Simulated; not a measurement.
Reactions of C4H5Cl, SMILES `C=C=CCCl`.

Isolated molecules relaxed with PBE0-D4/def2-TZVP; ΔE leaves out vibrations. CBS: MP2 limit from def2 TZ/QZ plus the TZ coupled-cluster correction, frozen cores. This one scheme is used for every species. DFT in def2-TZVPP. For Ga outer-core shells are correlated without core-valence functions, which leaves a few kJ/mol of doubt a bond. Scalar relativity is left out up to krypton. One conformer a species, not always the lowest. Close contacts that the SMILES don't draw, and that count in the energies: Ga···Cl 2.76 Å in `ClC[SiH2][GaH2]`.

| reaction | r2SCAN-D4 (kJ/mol) | CCSD(T)/CBS(def2) (kJ/mol) |
| --- | --- | --- |
| `C=C=CCCl` + `CCCCl` → `ClCCCCCl` + `C=C=C` | 2 | -1 |
| `C=C=CCCl` + `[SiH3][GaH2]` → `ClC[SiH2][GaH2]` + `C=C=C` | -32 | -31 |
| `C=C=CCCl` + H–F → `C=C=CCF` + HCl | 16 | 27 |
| `C=C=CCCl` + `CC` → `C=C=CCC` + `CCl` | 5 | 3 |
| `C=C=CCCl` + HCl → `C=C=CCl` + `CCl` | 37 | 41 |

Largest T1 diagnostic: 0.013, for `[SiH3][GaH2]`.

Wall-clock times of runs on species here: PBE0-D4/def2-TZVP vibrational analysis (12 runs), 1.2 s to 3.3 min each. They ran on 2 to 4 threads of various AMD EPYC, Arm Neoverse and Intel Xeon processors (where recorded), plus one NVIDIA H100 GPU for one of the runs. Some shared hosts and GPUs; development build.
